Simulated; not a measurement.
Tl3+, 78 electrons, occupied as [Xe] 4f14 5d10. Calculated with a radial shooting solver on a logarithmic mesh with Libxc functionals: scalar-relativistic Kohn-Sham, OLYP, spin-unpolarised, spherical densities, point nucleus.

Local quantities along the radius. ELF = 1/(1 + alpha^2) is the electron localisation function; alpha = (tau - tau_W)/tau_unif compares the Pauli kinetic energy density with that of the uniform gas. tau is taken from the large components.

```
   r/bohr * ELF (the largest magnitude, 1, reaches the edge; | marks zero)
0.0007234 |                                                      *
0.0008422 |                                                      *
0.0009804 |                                                      *
 0.001141 |                                                      *
 0.001329 |                                                      *
 0.001547 |                                                      *
 0.001801 |                                                      *
 0.002096 |                                                      *
 0.002441 |                                                      *
 0.002841 |                                                      *
 0.003281 |                                                      *
  0.00382 |                                                      *
 0.004447 |                                                      *
 0.005177 |                                                      *
 0.006027 |                                                      *
 0.007016 |                                                     *
 0.008168 |                                                     *
 0.009509 |                                                   *
  0.01107 |                                                 *
  0.01289 |                                            *
    0.015 |                                    *
  0.01747 |                          *
  0.02033 |                    *
  0.02367 |                 *
  0.02756 |                    *
  0.03208 |                          *
  0.03735 |                                  *
  0.04348 |                                       *
  0.05062 |                                        *
  0.05892 |                                     *
   0.0686 |                             *
  0.07922 |                     *
  0.09223 |                  *
   0.1074 |                        *
    0.125 |                                 *
   0.1455 |                                      *
   0.1694 |                                     *
   0.1972 |                           *
   0.2296 |                *
   0.2673 |                 *
   0.3111 |                            *
   0.3622 |                                     *
   0.4217 |                                      *
   0.4909 |                                 *
   0.5715 |                      *
   0.6653 |                *
   0.7745 |                    *
   0.9017 |                               *
     1.05 |                                     *
    1.222 |                                    *
    1.423 |                               *
    1.656 |                       *
    1.913 |              *
    2.227 |       *
    2.592 |  *
    3.018 |*
    3.513 *
     4.09 *
    4.761 *
    5.543 *
```

On this mesh the ELF has minima near r = 0.024, 0.092, 0.23, 0.67 bohr, which separate the shells, and maxima near 0.051 (0.74), 0.15 (0.71), 0.42 (0.71), 1.0 (0.68).

Run time: the run behind this needed 0.2 s (wall time) on one thread (processor not recorded).
